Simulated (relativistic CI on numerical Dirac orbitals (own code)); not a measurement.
Electric-dipole transitions in Fr44+

Calculated at this level of theory: Dirac-Coulomb-Breit CI, separate exchange-only KLI orbitals for each configuration, model QED, unscaled Slater integrals (own radial code, finite nucleus).

Configurations in the expansion (outside the closed core [Ar] 3d10): 4s²4p⁶4d⁷, 4s²4p⁶4d⁶4f, 4s²4p⁵4d⁸, 4s4p⁶4d⁸, 4s²4p⁵4d⁷4f, 4s4p⁶4d⁷4f, 4s²4p⁶4d⁶5s, 4s²4p⁶4d⁵4f5s, 4s²4p⁶4d⁶5p, 4s²4p⁵4d⁷5s, 4s²4p⁶4d⁶5f, 4p⁶4d⁸4f, 4s²4p⁶4d⁵5s5p, 4s4p⁶4d⁷5s, 4s²4p⁶4d⁶6s, 4p⁶4d⁹, 4p⁵4d¹⁰, 4p⁵4d⁹4f, 4s²4p⁶4d⁵5s², 4s²4p⁶4d⁴4f5s², 4s²4p⁵4d⁵4f5s², 4s4p⁶4d⁵4f5s², 4p⁶4d⁸5s, 4p⁵4d⁹5s, 4p⁵4d⁸4f5s, 4p⁶4d⁷5s², 4p⁶4d⁶4f5s², 4p⁵4d⁸5s², 4p⁵4d⁷4f5s². Double excitations out of closed p, d and f shells are left out; levels of such configurations are missing from the list, as are those of other unlisted configurations, and high levels can miss mixing partners.

| λ vac (Å) | Lower | Upper | A (s⁻¹) | log gf | S velocity/length |
| --- | --- | --- | --- | --- | --- |
| 27.063 | 4s²4p⁶4d⁷ ⁴F9/2 [5] | 4s²4p⁵4d⁸ ²G°9/2 [396] | 2.81e+12 | 0.49 | 0.89 |
| 27.131 | 4s²4p⁶4d⁷ ⁴F7/2 [4] | 4s²4p⁵4d⁸ ⁴D°7/2 [395] | 2.77e+12 | 0.39 | 0.90 |
| 27.319 | 4s²4p⁶4d⁷ ²H11/2 [9] | 4s²4p⁵4d⁸ ²G°9/2 [396] | 6.32e+12 | 0.85 | 0.91 |
| 27.329 | 4s²4p⁶4d⁷ ²F7/2 [10] | 4s²4p⁵4d⁸ ²F°5/2 [398] | 5.54e+12 | 0.57 | 0.90 |
| 27.346 | 4s²4p⁶4d⁷ ⁴F9/2 [5] | 4s²4p⁵4d⁸ ⁴D°7/2 [395] | 2.61e+12 | 0.37 | 0.91 |
| 27.505 | 4s²4p⁶4d⁷ ⁴P5/2 [7] | 4s²4p⁵4d⁸ ⁴D°7/2 [395] | 3.76e+12 | 0.53 | 0.87 |
| 35.629 | 4s²4p⁶4d⁷ ⁴P5/2 [7] | 4s²4p⁶4d⁶4f ²P°3/2 [347] | 4.29e+12 | 0.51 | 0.77 |
| 35.725 | 4s²4p⁶4d⁷ ⁴F9/2 [5] | 4s²4p⁶4d⁶4f ²H°11/2 [339] | 1.73e+12 | 0.60 | 0.85 |
| 35.733 | 4s²4p⁶4d⁷ ⁴F7/2 [4] | 4s²4p⁶4d⁶4f ⁴F°7/2 [327] | 3.51e+12 | 0.73 | 0.78 |
| 35.754 | 4s²4p⁶4d⁷ ⁴F9/2 [1] | 4s²4p⁶4d⁶4f ⁴D°7/2 [212] | 6.34e+12 | 0.99 | 0.74 |
| 35.789 | 4s²4p⁶4d⁷ ²P3/2 [2] | 4s²4p⁶4d⁶4f ²P°1/2 [235] | 5.93e+12 | 0.36 | 0.76 |
| 35.797 | 4s²4p⁶4d⁷ ²D5/2 [3] | 4s²4p⁶4d⁶4f ²P°3/2 [255] | 4.72e+12 | 0.56 | 0.77 |
| 35.805 | 4s²4p⁶4d⁷ ⁴F7/2 [4] | 4s²4p⁶4d⁶4f ²F°5/2 [325] | 2.21e+12 | 0.41 | 0.77 |
| 35.813 | 4s²4p⁶4d⁷ ⁴F9/2 [1] | 4s²4p⁶4d⁶4f ⁴F°9/2 [209] | 5.42e+12 | 1.02 | 0.77 |
| 35.891 | 4s²4p⁶4d⁷ ²D5/2 [3] | 4s²4p⁶4d⁶4f ²D°5/2 [253] | 4.20e+12 | 0.69 | 0.77 |
| 35.897 | 4s²4p⁶4d⁷ ²D5/2 [3] | 4s²4p⁶4d⁶4f ²F°7/2 [252] | 4.09e+12 | 0.80 | 0.78 |
| 35.898 | 4s²4p⁶4d⁷ ²F5/2 [11] | 4s²4p⁶4d⁶4f ²G°7/2 [357] | 3.44e+12 | 0.73 | 0.80 |
| 35.901 | 4s²4p⁶4d⁷ ⁴F9/2 [1] | 4s²4p⁶4d⁶4f ⁴G°11/2 [207] | 5.36e+12 | 1.09 | 0.81 |
| 35.907 | 4s²4p⁶4d⁷ ²P3/2 [2] | 4s²4p⁶4d⁶4f ²D°5/2 [228] | 4.90e+12 | 0.75 | 0.77 |
| 35.910 | 4s²4p⁶4d⁷ ²D5/2 [3] | 4s²4p⁶4d⁶4f ⁴D°7/2 [250] | 1.47e+12 | 0.36 | 0.79 |
| 35.919 | 4s²4p⁶4d⁷ ⁴F9/2 [5] | 4s²4p⁶4d⁶4f ²G°9/2 [332] | 3.75e+12 | 0.86 | 0.75 |
| 35.936 | 4s²4p⁶4d⁷ ²H11/2 [9] | 4s²4p⁶4d⁶4f ²I°13/2 [343] | 5.77e+12 | 1.19 | 0.86 |
| 35.936 | 4s²4p⁶4d⁷ ²P3/2 [2] | 4s²4p⁶4d⁶4f ²P°3/2 [227] | 4.13e+12 | 0.50 | 0.74 |
| 36.013 | 4s²4p⁶4d⁷ ²F7/2 [10] | 4s²4p⁶4d⁶4f ²H°9/2 [351] | 5.54e+12 | 1.03 | 0.81 |
| 36.016 | 4s²4p⁶4d⁷ ²D3/2 [12] | 4s²4p⁶4d⁶4f ²F°5/2 [369] | 5.59e+12 | 0.81 | 0.79 |
| 36.028 | 4s²4p⁶4d⁷ ⁴F7/2 [4] | 4s²4p⁶4d⁶4f ²G°9/2 [321] | 2.47e+12 | 0.68 | 0.81 |
| 36.048 | 4s²4p⁶4d⁷ ⁴F7/2 [4] | 4s²4p⁶4d⁶4f ²G°9/2 [320] | 2.23e+12 | 0.64 | 0.80 |
| 36.078 | 4s²4p⁶4d⁷ ⁴P5/2 [7] | 4s²4p⁶4d⁶4f ²D°5/2 [335] | 3.24e+12 | 0.58 | 0.75 |
| 36.080 | 4s²4p⁶4d⁷ ⁴F5/2 [13] | 4s²4p⁶4d⁶4f ⁴G°7/2 [382] | 3.32e+12 | 0.72 | 0.79 |
| 36.106 | 4s²4p⁶4d⁷ ⁴F9/2 [5] | 4s²4p⁶4d⁶4f ⁴F°7/2 [327] | 2.48e+12 | 0.59 | 0.78 |
| 36.172 | 4s²4p⁶4d⁷ ²H11/2 [9] | 4s²4p⁶4d⁶4f ²H°11/2 [339] | 4.14e+12 | 0.99 | 0.72 |
| 36.214 | 4s²4p⁶4d⁷ ²H9/2 [15] | 4s²4p⁶4d⁶4f ²I°11/2 [385] | 5.76e+12 | 1.13 | 0.84 |
| 36.214 | 4s²4p⁶4d⁷ ²F5/2 [11] | 4s²4p⁶4d⁶4f ²F°5/2 [352] | 3.27e+12 | 0.59 | 0.73 |
| 36.220 | 4s²4p⁶4d⁷ ⁴F9/2 [5] | 4s²4p⁶4d⁶4f ²H°11/2 [323] | 4.03e+12 | 0.98 | 0.81 |
| 36.271 | 4s²4p⁶4d⁷ ⁴F9/2 [5] | 4s²4p⁶4d⁶4f ⁴D°7/2 [322] | 1.83e+12 | 0.46 | 0.69 |
| 36.291 | 4s²4p⁶4d⁷ ²G7/2 [17] | 4s²4p⁶4d⁶4f ²H°9/2 [388] | 4.76e+12 | 0.97 | 0.81 |
| 36.354 | 4s²4p⁶4d⁷ ²F7/2 [10] | 4s²4p⁶4d⁶4f ²F°7/2 [342] | 3.70e+12 | 0.77 | 0.72 |
| 36.358 | 4s²4p⁶4d⁷ ⁴P3/2 [6] | 4s²4p⁶4d⁶4f ²F°5/2 [325] | 2.24e+12 | 0.43 | 0.77 |
| 36.371 | 4s²4p⁶4d⁷ ²H11/2 [9] | 4s²4p⁶4d⁶4f ²G°9/2 [332] | 2.02e+12 | 0.60 | 0.72 |
| 36.552 | 4s²4p⁶4d⁷ ⁴P5/2 [7] | 4s²4p⁶4d⁶4f ⁴D°7/2 [322] | 2.68e+12 | 0.63 | 0.77 |
| 36.583 | 4s²4p⁶4d⁷ ²D3/2 [12] | 4s²4p⁶4d⁶4f ²D°3/2 [363] | 4.84e+12 | 0.59 | 0.68 |
| 36.679 | 4s²4p⁶4d⁷ ²H11/2 [9] | 4s²4p⁶4d⁶4f ²H°11/2 [323] | 1.46e+12 | 0.55 | 0.67 |
| 37.144 | 4s²4p⁶4d⁷ ²D5/2 [18] | 4s²4p⁶4d⁶4f ²D°5/2 [391] | 4.47e+12 | 0.74 | 0.66 |
| 37.172 | 4s²4p⁶4d⁷ ²D5/2 [18] | 4s²4p⁶4d⁶4f ²F°7/2 [390] | 3.58e+12 | 0.77 | 0.77 |
| 37.479 | 4s²4p⁶4d⁷ ²D3/2 [19] | 4s²4p⁶4d⁶4f ²F°5/2 [394] | 4.13e+12 | 0.72 | 0.76 |

Terms are leading LS components. Brackets give the number of a level in order of energy, since labels repeat. The list gives strong lines, with weight on those to low levels, among the lowest 400 of 10512 levels, so that lines to higher ones, which can be the strongest, are missing. Levels whose partners in the same complex of configurations lie outside the list can be far off, and so can their lines. Rates are taken at the computed energies, electric ones in the length gauge. A velocity-to-length ratio far from 1 marks an uncertain rate.

At this charge energies of transitions that change n are usually good to better than 1 %, and those within a shell (Δn = 0) to a few per cent.

LS names give the leading component of a level, which can be under half, so a name can repeat, a term be missing and a line seem to break the LS rules.

Timing: the calculation behind this took 17 s of wall time on one thread of Intel Xeon Platinum 8375C (Ice Lake). The host was shared, so the time is rough.
